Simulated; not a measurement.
Compare A (`N=[C]([AlH2])[SiH3]`) with its isomer B (`C=[N][AlH][SiH3]`).

Computed with an electronic-structure code on PBE0-D4/def2-TZVP structures; ΔE is electronic, products minus reactants. CCSD(T)/CBS adds triple-zeta CCSD(T) − MP2 to the extrapolated MP2 energy (def2 sets, frozen cores). DFT in def2-TZVPP. One conformer a species, not always the lowest.

A:

Z-matrix (Å, degrees):
```
Si
C 1 1.891
H 1 1.490 2 108.5
H 1 1.484 2 112.0 3 -122.0
H 1 1.490 2 108.4 3 116.1
Al 2 1.989 1 125.5 3 -57.8
N 2 1.285 1 116.6 3 122.2
H 6 1.586 2 124.8 1 0.0
H 6 1.590 2 111.8 1 -180.0
H 7 1.028 2 111.9 1 180.0
```

B:

```xyz
10

C     0.998   -1.402    1.852
N     0.844   -0.430    1.094
Al    0.585    0.917    0.009
Si   -1.225    0.657   -1.615
H     0.476   -1.488    2.817
H     1.669   -2.240    1.608
H     1.543    2.166    0.183
H    -2.255    1.726   -1.460
H    -0.719    0.749   -3.015
H    -1.916   -0.655   -1.472
```

Which is lower in electronic energy at CCSD(T)/CBS, and by how much? (Best estimate.)

The calculation gave: B, by 26.6 kcal/mol.

Give E(B) − E(A) in kcal/mol with HF/def2-TZVPP, MP2/def2-TZVPP, CCSD(T)/def2-SVP, B2PLYP, CCSD/def2-TZVPP, r2SCAN-D4, CCSD(T)/def2-TZVPP. (Estimate.)

The program gave: HF/def2-TZVPP -28.6, MP2/def2-TZVPP -26.4, CCSD(T)/def2-SVP -28.3, B2PLYP -28.1, CCSD/def2-TZVPP -27.5, r2SCAN-D4 -29.7, CCSD(T)/def2-TZVPP -27.0. None reverses the order clearly.

Does the order hold for the free energy at 298.15 K (harmonic terms from PBE0-D4)? (An estimate is asked.)

The program gave: Yes: G(B) − G(A) = -25.5 kcal/mol, for one conformer each. Modes under 60 cm⁻¹, often nearly free rotors, make the harmonic entropy too high.

Largest T1 diagnostic: 0.015.

At CCSD(T), def2-SVP lies −1.7 kcal/mol from the extrapolated value and def2-TZVPP −0.4 kcal/mol. In def2-TZVPP, CCSD(T) changes the Hartree–Fock value by +1.6 kcal/mol (the triples alone add +0.5 kcal/mol) and MP2 changes it by +2.2 kcal/mol.

Wall times of runs on species here (10 atoms): CCSD(T)/def2-SVP single point (2 runs), 2.7 to 3.3 s each; PBE0-D4/def2-TZVPP single point (2 runs), 2.9 to 3.4 s each; r2SCAN-D4/def2-TZVPP single point (2 runs), 4.2 to 6 s each; CCSD(T)/def2-TZVPP single point (2 runs), 43 to 73 s each; PBE0-D4/def2-TZVP vibrational analysis (2 runs), 2.1 to 2.3 min each; PBE0-D4/def2-TZVP relaxation (2 runs), 48 s to 3.9 min each. They ran on 2 threads of Arm Neoverse V2 or Intel Xeon 6975P-C. The hosts were shared, so the times are rough. The program was a development build.
